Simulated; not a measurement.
The gradient vanishes at this geometry of H4S2Si2 (drawn as [SiH2]1[SiH2]SS1).

```xyz
8

Si     1.2816    -0.2168     0.0000
Si    -1.2816    -0.2168     0.0000
S     -1.0229     1.9629     0.0000
S      1.0229     1.9629     0.0000
H      2.7702     0.0135     0.0000
H      1.3621    -1.7597     0.0000
H     -1.3621    -1.7597     0.0000
H     -2.7702     0.0135     0.0000
```
Charge 0, spin multiplicity 1.

**Question.** Minimum or saddle, according to PBE0/def2-TZVP, restricted as run?

**Answer.** Saddle of order 2, 1233i, 686i cm⁻¹. Modes (cm⁻¹): 1233i, 686i, 163, 280, 290, 358, 421, 495, 530, 635, 664, 712 (the lowest ones). The lowest imaginary mode moves mainly H7, H6. Stepping along it and relaxing lowers the energy by 95.7 kcal/mol: the bonds are kept (that point against this one: Si–Si 2.33 against 2.56 Å; S–S 2.12 against 2.05 Å; sorted bond angles differing by up to 64°), and the point group is then C2v (first-order saddle, 65i cm⁻¹). Further pushes lead 0.98 kcal/mol lower still, to a minimum (same bonds; C2).  So large a drop along so stiff a mode may mean that the electronic configuration changes on the way.
